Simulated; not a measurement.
A set of 12 reactions (atomization), with CCSD(T)/CBS values in kJ/mol:

| reaction | ΔE |
| --- | --- |
| `F[Si]1([SeH])CO1` → C• + F• + 3 H• + O• + Se• + Si• | 2995.8 |
| `[F][Sn]([F])([Br])[Br]` → 2 Br• + 2 F• + Sn• | 1486.6 |
| `O[BH][GeH2][CH2]O` → B• + C• + Ge• + 7 H• + 2 O• | 4225.0 |
| `[NH2][GeH2][NH][SiH](N)F` → F• + Ge• + 8 H• + 3 N• + Si• | 4860.3 |
| `C[SiH](C)[SiH2]Cl` → 2 C• + Cl• + 9 H• + 2 Si• | 4853.2 |
| `BC(F)(Cl)[SiH2]N` → B• + C• + Cl• + F• + 6 H• + N• + Si• | 4089.8 |
| `B[P]([SiH3])[SnH3]` → B• + 8 H• + P• + Si• + Sn• | 3342.9 |
| `F[SiH2][SiH](Cl)Cl` → 2 Cl• + F• + 3 H• + 2 Si• | 2605.5 |
| `C=CBr` → Br• + 2 C• + 3 H• | 2224.8 |
| `C1=NC[SiH2]1` → 2 C• + 5 H• + N• + Si• | 3331.0 |
| `O=C=N[SiH2]F` → C• + F• + 2 H• + N• + O• + Si• | 3036.5 |
| `COC(N)N` → 2 C• + 8 H• + 2 N• + O• | 4798.8 |

Gas-phase electronic energies from the program, PBE0-D4/def2-TZVP geometries. CCSD(T)/CBS adds triple-zeta CCSD(T) − MP2 to the extrapolated MP2 energy (def2 sets, frozen cores). This one scheme is used for every species, atoms too. DFT in def2-TZVPP. No spin–orbit coupling; open shells (•) take unrestricted orbitals. Spin–orbit coupling would lower the free atoms: a little for B, C, Cl, F, O, Si; clearly for Br, Ge, Se; strongly for Sn. Elements past krypton have def2 core potentials. Bonds to Br, Ge, Se, Sn are less sure, by a few kJ/mol each and by 10 to 20 or more in all where they break to atoms, as the def2 sets lack core-valence functions. Scalar relativity is left out up to krypton. One conformer a species, not always the lowest. Close contacts that the SMILES don't draw, and that count in the energies: Cl···B 2.10 Å in `BC(F)(Cl)[SiH2]N`.

(1) Give the mean, mean absolute and largest difference (level minus CCSD(T)/CBS, kJ/mol) for: PBE0-D4, ωB97X-V, ωB97M-V, B2PLYP, PBE, r2SCAN, HF/def2-TZVPP, SCS-MP2/def2-TZVPP, CCSD/def2-TZVPP, HF/def2-QZVPP, MP2/def2-QZVPP, SCS-MP2/def2-QZVPP, HF/CBS(def2), MP2/CBS(def2). (Best estimate.)

The largest T1 diagnostic in the set is 0.015, for `B[P]([SiH3])[SnH3]` (customary mark 0.02).

CCSD(T)/CBS is a level of theory with its own doubt, and the functionals carry their triple-zeta basis error, so these figures describe this set and don't rank the functionals.

Answers

(1) The program gave:
```csv
level,mean,mean absolute,largest
PBE0-D4,-15.1,27.0,-69.6
ωB97X-V,12.1,19.6,42.6
ωB97M-V,1.0,17.5,-62.0
B2PLYP,-51.3,51.3,-82.0
PBE,31.0,52.4,110.8
r2SCAN,-6.2,14.5,-61.0
HF/def2-TZVPP,-1010.4,1010.4,-1540.0
SCS-MP2/def2-TZVPP,-61.0,61.0,-94.7
CCSD/def2-TZVPP,-162.3,162.3,-229.2
HF/def2-QZVPP,-1003.4,1003.4,-1527.6
MP2/def2-QZVPP,15.5,35.0,89.2
SCS-MP2/def2-QZVPP,9.2,19.5,58.3
HF/CBS(def2),-1002.3,1002.3,-1525.7
MP2/CBS(def2),57.9,66.1,129.1
```

Wall times of runs on species here (5 to 14 atoms): PBE0-D4/def2-TZVPP single point (12 runs), 1.1 to 4.5 s each on 2 to 4 threads, plus one NVIDIA H100 GPU for 3 of the runs; B97M-V/def2-TZVPP single point (6 runs), 3 to 11 s each on 2 to 4 threads; PBE0-D4/def2-TZVP relaxation (12 runs), 7 s to 1.9 min each on 2 to 4 threads, plus one NVIDIA H100 GPU for 3 of the runs; PBE0-D4/def2-TZVP vibrational analysis (6 runs), 29 s to 2.9 min each on 2 to 4 threads. They ran on various AMD EPYC, Arm Neoverse and Intel Xeon processors (where recorded). Some hosts and some GPUs were shared, so the times are rough. The program was a development build.
